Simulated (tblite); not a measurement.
Species: C₇H₇NP₂.
Cartesian coordinates in Å at the GFN2-xTB level; atoms count from 1:
```xyz
17
C7H7NP2 angstrom
C      4.524    0.004    0.039
C      3.321   -0.456   -0.290
P      1.821    0.218    0.451
P      0.476   -0.897   -0.601
C     -1.081   -0.250    0.083
C     -1.266    1.066    0.503
C     -2.509    1.442    0.979
N     -3.546    0.624    1.045
C     -3.378   -0.622    0.638
C     -2.178   -1.109    0.148
H      5.427   -0.387   -0.402
H      4.647    0.795    0.761
H      3.218   -1.252   -1.019
H     -0.455    1.779    0.455
H     -2.690    2.453    1.322
H     -4.252   -1.258    0.701
H     -2.088   -2.137   -0.172
```

Computed values, GFN2-xTB/tblite, gas phase, harmonic and unscaled. Errors from tens to a few hundred cm⁻¹ against measured bands are possible. One conformer, not necessarily the lowest.

Harmonic wavenumbers (cm⁻¹): 31.9, 56.2, 76.9, 101.2, 166.0, 201.6, 256.3, 322.9, 339.7, 411.4, 460.0, 529.4, 624.6, 679.1, 690.1, 699.7, 728.0, 771.8, 874.2, 887.6, 909.1, 920.6, 986.3, 994.6, 1010.2, 1098.8, 1116.5, 1116.9, 1206.8, 1239.4, 1257.6, 1277.9, 1364.8, 1390.3, 1438.0, 1536.6, 1561.8, 1617.7, 3020.5, 3051.3, 3053.9, 3063.3, 3072.3, 3086.9, 3113.2.

A = 3551, B = 465.0, C = 418.7 MHz; mass 167.005 u (most abundant isotopes); point group C1, symmetry number 1.

Question: Zero-point energy?

Answer: ½Σν̃ = 26207 cm⁻¹ = 313.51 kJ/mol.

Question: Give the ideal-gas entropy at 400 K and 1 bar in the rigid-rotor, harmonic-oscillator model (classical rotation).

Answer: Translation 178.79, rotation 131.36, vibration 176.90: S = 487.1 J/(mol K).

Question: And Cp and H(400 K) − H(0)?

Answer: Cp = 201.71 J/(mol K), of which vibrations give 168.45 (their classical limit is 45 R = 374.2); H(400 K) − H(0) = 48.33 kJ/mol without the zero-point energy, 35.02 from vibrations.

Question: How do the functions run with temperature in this model?

Answer: 
| T (K) | S (J/(mol K)) | Cp (J/(mol K)) | H − H(0) (kJ/mol) | G − H(0) (kJ/mol) | ln q(vib) |
| --- | --- | --- | --- | --- | --- |
| 50 | 261.2 | 60.5 | 2.29 | -10.77 | 0.91 |
| 100 | 309.8 | 81.4 | 5.86 | -25.12 | 2.46 |
| 298.15 | 433.8 | 161.8 | 29.76 | -99.57 | 8.04 |
| 373.15 | 473.4 | 191.8 | 43.04 | -133.60 | 10.04 |
| 500 | 535.7 | 233.9 | 70.17 | -197.66 | 13.35 |
| 750 | 641.9 | 288.7 | 136.12 | -345.28 | 19.55 |
| 1000 | 729.8 | 322.0 | 212.77 | -517.08 | 25.22 |

q(vib) and H(0) count from the zero-point level.

Question: Which modes carry the vibrational entropy at 400 K?

Answer: 31.9 cm⁻¹: 26.32; 56.2 cm⁻¹: 21.62; 76.9 cm⁻¹: 19.03; 101.2 cm⁻¹: 16.76; 166.0 cm⁻¹: 12.72; 201.6 cm⁻¹: 11.17 J/(mol K); the other 39 give 69.28 together.

Question: What must be added to the electronic energy to get the Gibbs energy at 400 K and 1 bar?

Answer: ZPE + [H(400 K) − H(0)] − T·S = 313.51 + 48.33 − 194.82 = 167.02 kJ/mol.

Hindered rotation and anharmonicity are outside this model. Other conformers, if any are populated, would add a mixing term that is left out. The structure is chiral; the term R ln 2 for an equal mix with its mirror image is left out.

Time: 0.85 s. Hardware: an Arm Neoverse V1 with one thread, shared host with 32 logical CPUs at a one-minute load of 16. This covers the Hessian and the dipole derivatives.
